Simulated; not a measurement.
Input:
A basis named .json is the Basis Set Exchange file of that set.

Input:
```yaml
crystal:
  periodic: [false, false, false]
  atoms:
    - {symbol: Ge, position_ang: [-0.00000000, -0.00000000, -0.00000000]}
    - {symbol: H, position_ang: [0.01334437, -0.02292427, 1.72509255]}
    - {symbol: H, position_ang: [-0.01334437, 0.02292427, -1.72509255]}
    - {symbol: H, position_ang: [1.59004196, 0.02108846, -0.01201945]}
    - {symbol: H, position_ang: [-0.81314366, 1.36639026, 0.02444761]}
    - {symbol: H, position_ang: [-0.77689830, -1.38747872, -0.01242816]}
basis:
  gaussian:
    orbitals: cc-pVQZ
    fitting: {mean_field: def2-universal-jkfit, correlation: cc-pVQZ-RIFIT.json}
total_charge: -1
magnetization: {spin_polarized: false}
correlation: {method: mp2, electrons: outside_noble_gas}
```

**Question.** Predict the final energy.

**Answer.** -2078.41163 Eh (RI-MP2/cc-pVQZ). The basis has 218 functions.
